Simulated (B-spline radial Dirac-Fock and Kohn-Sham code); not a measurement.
**Atomic SCF run for Bh**

ΔSCF core binding energies without Breit or QED terms, calculated with a B-spline atomic structure program. Keys: rel is the Hamiltonian (dirac, or spin-free x2c and nr, where L3 and M5 stand for the whole 2p and 3d shells), method is hf or an exchange,correlation pair (spin-unpolarised, also for the hole states), nuc the nuclear model, radius_factor scales its radius, rmax is the box in bohr, h the logarithmic mesh step, order the B-spline order, points the quadrature points per cell, c_factor scales the speed of light, and damp, ndamp, maxit and tol steer the iteration. The run stops when the commutator error falls below 10·tol·max(1, Z/10), or the numerical noise floor, and the energy has settled to about 1e-8 Ha; the virial ratio is −V/T.

Input (task.json):

```json
{"items": [{"Z": 107, "q": 0, "cfg": [[1, 0, 2], [2, 0, 2], [2, 1, 6], [3, 0, 2], [3, 1, 6], [3, 2, 10], [4, 0, 2], [4, 1, 6], [4, 2, 10], [4, 3, 14], [5, 0, 2], [5, 1, 6], [5, 2, 10], [5, 3, 14], [6, 0, 2], [6, 1, 6], [6, 2, 5], [7, 0, 2]], "A": 270, "rrms": 5.9733, "do": "settings", "holes": ["K", "L3", "M5"],
  "settings": [{"rel": "dirac", "method": "wc,pbe", "nuc": "fermi", "radius_factor": 1.0, "rmax": 45.0, "h": 0.3, "order": 8, "points": 10, "c_factor": 1.0, "maxit": 60, "damp": 0.5, "ndamp": 3, "tol": 1e-08}]}]}
```

Command: `python xray2_run.py task.json out`

Ground-state iterations:

```
iter   energy (Ha)        error
   1   -41784.82187987  5.73e+00
   2   -41787.46611712  5.57e-01
   3   -41789.91117654  1.62e-01
   4   -41790.21230644  8.04e-02
   5   -41790.17379681  5.26e-02
   6   -41790.21578908  3.32e-02
   7   -41790.24073713  2.93e-03
   8   -41790.24101438  4.96e-04
   9   -41790.24102366  7.33e-05
  10   -41790.24102389  5.84e-06
  11   -41790.24102389  9.09e-07
```

The ground state converged in 11 iterations, with total energy -41790.24102 Ha, virial ratio 1.73504 and highest orbital energy -3.88 eV. ΔSCF binding energies: K (1s) 170248.8 eV, L3 (2p3/2) 24484.4 eV, M5 (3d5/2) 5413.5 eV.
